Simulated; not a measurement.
`OB(F)[SiH3]` + `C[B-]1(F)OC(C(F)(F)F)=CC(C(F)(F)F)=[O+]1` → `O[B-]1(F)OC(C(F)(F)F)=CC(C(F)(F)F)=[O+]1` + `CB(F)[SiH3]`  (redistribution)

Calculated with an electronic-structure code (gas phase, PBE0-D4/def2-TZVP geometries, no zero-point term in ΔE). CBS: MP2 limit from def2 TZ/QZ plus the TZ coupled-cluster correction, frozen cores. Functionals use def2-TZVPP. One conformer a species, not always the lowest.

`OB(F)[SiH3]`:

```xyz
8

O    -0.464    1.142   -1.549
B    -0.785    0.206   -0.631
F    -2.024   -0.268   -0.703
Si    0.467   -0.502    0.813
H     0.436    1.466   -1.473
H     0.661   -1.969    0.663
H     1.800    0.160    0.713
H    -0.090   -0.234    2.166
```

`C[B-]1(F)OC(C(F)(F)F)=CC(C(F)(F)F)=[O+]1`:

Cartesian coordinates in Å:
```
C -1.573 0.482 -2.359
B -0.649 -0.337 -1.387
F -0.291 -1.606 -1.742
O -1.304 -0.469 0.015
C -0.603 -0.525 1.063
C -1.389 -0.912 2.317
F -1.968 -2.093 2.147
F -0.593 -0.981 3.382
F -2.331 -0.005 2.556
C 0.745 -0.214 1.128
C 1.292 0.316 -0.028
C 2.703 0.905 -0.039
F 2.647 2.204 -0.311
F 3.439 0.307 -0.967
F 3.301 0.747 1.139
O 0.686 0.414 -1.131
H -1.094 0.593 -3.336
H -1.799 1.482 -1.982
H -2.520 -0.040 -2.514
H 1.300 -0.270 2.049
```

`O[B-]1(F)OC(C(F)(F)F)=CC(C(F)(F)F)=[O+]1`:

Z-matrix (Å, degrees):
```
B
F 1 1.353
O 1 1.545 2 107.6
O 1 1.545 2 107.6 3 -112.8
O 1 1.387 2 119.0 3 123.6
C 3 1.262 1 122.6 2 -137.3
C 4 1.262 1 122.6 2 137.3
H 5 0.958 1 112.7 2 0.0
C 6 1.530 3 113.9 1 -170.9
C 6 1.384 3 124.7 1 11.0
C 7 1.530 4 113.9 1 170.9
F 9 1.331 6 111.1 3 178.8
F 9 1.328 6 109.9 3 -61.2
F 9 1.327 6 110.1 3 58.6
H 10 1.076 6 122.1 3 180.0
F 11 1.331 7 111.1 4 -179.0
F 11 1.327 7 110.1 4 -58.8
F 11 1.328 7 109.9 4 60.9
```

`CB(F)[SiH3]`:

```xyz
10

C    -0.556    0.382   -1.451
B    -0.034   -0.601   -0.363
F     0.056   -1.897   -0.657
Si    0.537   -0.061    1.526
H     0.188    1.165   -1.635
H    -0.806   -0.103   -2.397
H    -1.440    0.914   -1.077
H    -0.324   -0.738    2.537
H     0.432    1.409    1.736
H     1.947   -0.470    1.780
```

```
     level  ΔE (eV)
 revPBE-D4     0.39
r2SCANh-D4     0.37
```

(1) What does CCSD(T)/CBS give? (Estimate.)

Largest T1 diagnostic among the species: 0.015.

Answers

(1) Computed: +0.41 eV. The listed levels differ from it by -0.02, -0.04 eV.

In def2-TZVPP, CCSD(T) changes the Hartree–Fock value by +0.10 eV (the triples alone add +0.02 eV) and MP2 changes it by +0.12 eV. Leaving LDA and LC-ωPBE aside and taking each functional with its dispersion term where it has one, the values, not all of them listed here, spread over 0.04 eV, from B97M-V to ωB97M-V.

CCSD(T)/CBS has its own doubt, a few kJ/mol and more with outer-core shells, so smaller differences from it don't rank the levels.

Wall times of runs on species here (8 to 20 atoms): revPBE-D4/def2-TZVPP single point (4 runs), 1.6 to 3.7 s each on 2 to 11 threads, plus one NVIDIA H100 GPU for 2 of the runs; PBE-D4/def2-TZVPP single point (4 runs), 2.2 to 5 s each on 2 to 11 threads, plus one NVIDIA H100 GPU for 2 of the runs; r2SCANh-D4/def2-TZVPP single point (4 runs), 2.8 to 6 s each on 2 to 11 threads, plus one NVIDIA H100 GPU for 2 of the runs; B97M-V/def2-TZVPP single point (4 runs), 3.9 to 12 s each on 2 to 11 threads, plus one NVIDIA H100 GPU for 2 of the runs; PBE0-D4/def2-TZVP relaxation (4 runs), 20 to 41 s each on 2 to 11 threads, plus one NVIDIA H100 GPU for 2 of the runs; PBE0-D4/def2-TZVP vibrational analysis (2 runs), 69 s to 2.4 min each on 2 threads. They ran on AMD EPYC 7R13 or Intel Xeon Platinum 8488C (where recorded). Some hosts were shared, so the times are rough. The program was a development build.
